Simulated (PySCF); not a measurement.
A PySCF script (with the pyscf-properties extension) for the NMR shieldings of `C=C[C@@H]1C[C@@H]1[C@H]([SiH3])C[SiH3]`, C$_{7}$H$_{16}$Si$_{2}$, on a GFN2-xTB geometry:

```python
import basis_set_exchange as bse
import numpy as np
from pyscf import gto, dft
from pyscf.prop import nmr

atoms = """
C     2.621809   -0.220678    2.611223
C     1.755984    0.215071    1.710205
C     1.762080   -0.200323    0.302785
C     1.390256    0.793025   -0.772352
C     0.486144   -0.365194   -0.494966
C    -0.884125   -0.176649    0.109373
Si   -1.324716   -1.639733    1.261130
C    -1.941751   -0.029382   -0.992707
Si   -1.743463    1.503709   -2.103405
H     3.391183   -0.932066    2.359216
H     2.598601    0.113354    3.633990
H     0.998534    0.933130    1.993535
H     2.562620   -0.892244    0.063983
H     1.973754    0.808719   -1.680616
H     1.068348    1.771348   -0.447432
H     0.509858   -1.172199   -1.221033
H    -0.883983    0.747933    0.695369
H    -1.358593   -2.868747    0.464304
H    -0.335196   -1.761649    2.328533
H    -2.654152   -1.396295    1.827876
H    -2.928886    0.011027   -0.524847
H    -1.938468   -0.930205   -1.611185
H    -0.580294    1.385153   -2.981853
H    -1.607627    2.694465   -1.259117
H    -2.948852    1.632574   -2.926795
"""
names = dict.fromkeys(["C", "Si", "H"], "pcSseg-1")
basis = {el: gto.basis.parse(bse.get_basis(n, elements=[el], fmt="nwchem")) for el, n in names.items()}
mol = gto.M(atom=atoms, basis=basis, charge=0, verbose=0)
mf = dft.RKS(mol, xc="PBE0")
mf.grids.level = 2
mf.grids.alignment = dft.numint.BLKSIZE   # the property module wants whole blocks of grid points
mf.conv_tol = 1e-9
mf.kernel()

calc = nmr.RKS(mf)   # GIAO
C = mf.mo_coeff
Co = C[:, mf.mo_occ > 0]
resp = mf.gen_response(singlet=True, hermi=2)
def vind(x):   # induced exchange potential for any number of trial vectors
    d = np.einsum("pi,xij,qj->xpq", C, 2 * x.reshape(-1, C.shape[1], Co.shape[1]), Co, optimize=True)
    return np.einsum("xpq,pi,qj->xij", resp(d - d.transpose(0, 2, 1)), C, Co, optimize=True).ravel()
mo1, _ = nmr.rhf.solve_mo1(calc, with_cphf=vind)
sigma = calc.kernel(mo1)
for i, s in enumerate(sigma):   # ppm
    print("%2d %-2s %9.2f" % (i, mol.atom_pure_symbol(i), np.trace(s) / 3))
```

**Question.** Give the expected output.

**Answer.** 
```
 0 C      65.51
 1 C      38.58
 2 C     160.76
 3 C     165.08
 4 C     159.80
 5 C     161.90
 6 Si    412.79
 7 C     170.20
 8 Si    418.36
 9 H      26.17
10 H      26.34
11 H      26.11
12 H      30.14
13 H      30.58
14 H      31.48
15 H      30.99
16 H      31.22
17 H      28.10
18 H      27.44
19 H      28.02
20 H      30.54
21 H      30.85
22 H      27.46
23 H      27.93
24 H      27.76
```

These numbers come from an equivalent density-fitted implementation of the same equations, which agrees with the script to about 0.01 ppm for H and up to a few tenths of a ppm for heavy atoms, so last digits may differ.

**Question.** Turn these shieldings into chemical shifts. Referencing at the same level of theory: ¹³C (σref 186.93), ²⁹Si (σref 349.16), ¹H (σref 31.72) against TMS.

**Answer.** Averaging equivalent atoms: C 1: 148.3; C 0: 121.4; C 4: 27.1; C 2: 26.2; C 5: 25.0; C 3: 21.8; C 7: 16.7; Si 6: -63.6; Si 8: -69.2; H 11: 5.61; H 9: 5.55; H 10: 5.37; H 22/23/24: 4.00; H 17/18/19: 3.86; H 12: 1.58; H 20: 1.18; H 13: 1.13; H 21: 0.87; H 15: 0.73; H 16: 0.50; H 14: 0.23 ppm. 

Size and cost of the density-fitted run: 247 basis functions, 2.3 min wall time on 1 thread of an Arm Neoverse N1, shared host; peak memory 1.1 GiB.
